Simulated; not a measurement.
Problem. The mean radii <r> (bohr) of the occupied orbitals of an atom or ion are listed with their occupations. Method: scalar-relativistic Kohn-Sham, PBE, spin-unpolarised, spherical densities, point nucleus; computed with a radial shooting solver on a logarithmic mesh with Libxc functionals.

orbital  occ.      <r>
1s          2  0.01196
2s          2  0.05020
2p          6  0.04811
3s          2   0.1299
3p          6   0.1364
3d         10   0.1247
4s          2   0.2790
4p          6   0.3047
4d         10   0.3149
4f         14   0.3047
5s          2   0.5661
5p          6   0.6434
5d         10   0.7432
6s          1    1.239
6p          6    1.553
5f         12    1.071

Name the element and its charge.

Solution. Z = 100, fermium, charge +3: Fm3+ in [Xe] 4f14 5d10 5f12 6s1 6p6. The 1s radius gives Z: for a bare nucleus <r> = (2 gamma + 1)/(2Z) with gamma = sqrt(1 - (Z/c)^2), 0.01184 bohr for Z = 100, and screening makes it slightly larger (0.01196 here). The occupations add up to 97, and the charge is Z minus that.

Timing: the run behind this needed 0.17 s on one thread (processor not recorded).
